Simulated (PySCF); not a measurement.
# NMR data sheet: C$_{6}$H$_{11}$F$_{3}$Si

```yaml
Formula: C6H11F3Si
SMILES: CC(C)(C)[SiH2]C(F)=C(F)F
Point_group_of_the_computed_structure: C1
Degrees_of_unsaturation: 1
Carbon_signals: 4
Proton_signals: 2
```

Atoms are numbered as in `[CH3:1][C:2]([CH3:3])([CH3:4])[SiH2:5][C:6]([F:7])=[C:8]([F:9])[F:10]` (H(Xn): hydrogen on atom n).

PySCF calculation with geometry from PBE0-D3(BJ)/def2-SVP and shieldings: GIAO B3LYP/pcSseg-1; gas phase, non-relativistic, single conformer, averaged over atoms made equivalent by symmetry, fast rotation or ring inversion.

Chemical shifts δ = σref − σ; TMS for $^{1}$H (σref 31.38), $^{13}$C (σref 179.24), $^{29}$Si (σref 337.86); $^{19}$F (σref 171.94) vs CFCl3, all at this level.

| carbon | δC, type | δH (multiplicity) | HMBC from (2–3 bonds) | span of the C tensor (ppm) |
| --- | --- | --- | --- | --- |
| C1/C3/C4 | 28.5, CH3 | 1.09 (s) | H(Si5), H(C1)/H(C3)/H(C4) | 44 |
| C2 | 19.9, C | – | H(Si5), H(C1)/H(C3)/H(C4) | 8 |
| C6 | 135.5, C | – | H(Si5) | 72 |
| C8 | 173.9, C | – | H(Si5) | 136 |

Other nuclei:
```csv
atoms,nucleus,environment,δ (ppm),σ (ppm)
H(Si5),$^{1}$H,hydrogen on a silicon bonded to 2 C,4.16,27.22
F10,$^{19}$F,vinylic fluorine,-83.3,255.2
F9,$^{19}$F,vinylic fluorine,-115.4,287.3
F7,$^{19}$F,vinylic fluorine,-210.0,381.9
Si5,$^{29}$Si,"silicon bonded to 2 C, 2 H",-35.8,373.7
```

1. Carbon types of the structure: 3 × C, 3 × CH3, leaving 2 H on heteroatoms.
2. δC 173.9, 135.5: fully substituted alkene carbon.
3. δC 28.5: methyl carbon; aliphatic region, no heteroatom directly attached.
4. δC 19.9: fully substituted sp3 carbon bonded to Si.
5. δH 4.16: hydrogen on a silicon bonded to 2 C.
6. δH 1.09: hydrogen on a methyl carbon.

Splittings by $^{19}$F in the carbon and heteronuclear signals aren't shown, as no couplings were computed. Shifts are as computed. Against solution values, carbons near 30 ppm lie about +2 ppm off and those near 130 ppm about +6 ppm. Of 1313 compounds with measured shifts, 239 miss one by over three times the rms of a fit or turn the order of signals round; such compounds aren't used in these exercises. Unscaled 19F shifts against computed CFCl3 carry errors that often reach 10 to 50 ppm. Multiplicities follow the n + 1 count of equivalent neighbours, as no J values were calculated; m marks all less simple cases, F and P coupling included.

Run time: the B3LYP/pcSseg-1 NMR shielding run behind this (21 atoms in its input) needed 51 s (wall time) on one thread of Arm Neoverse V2, with a peak memory of 1.3 GiB. The host was shared with other jobs.
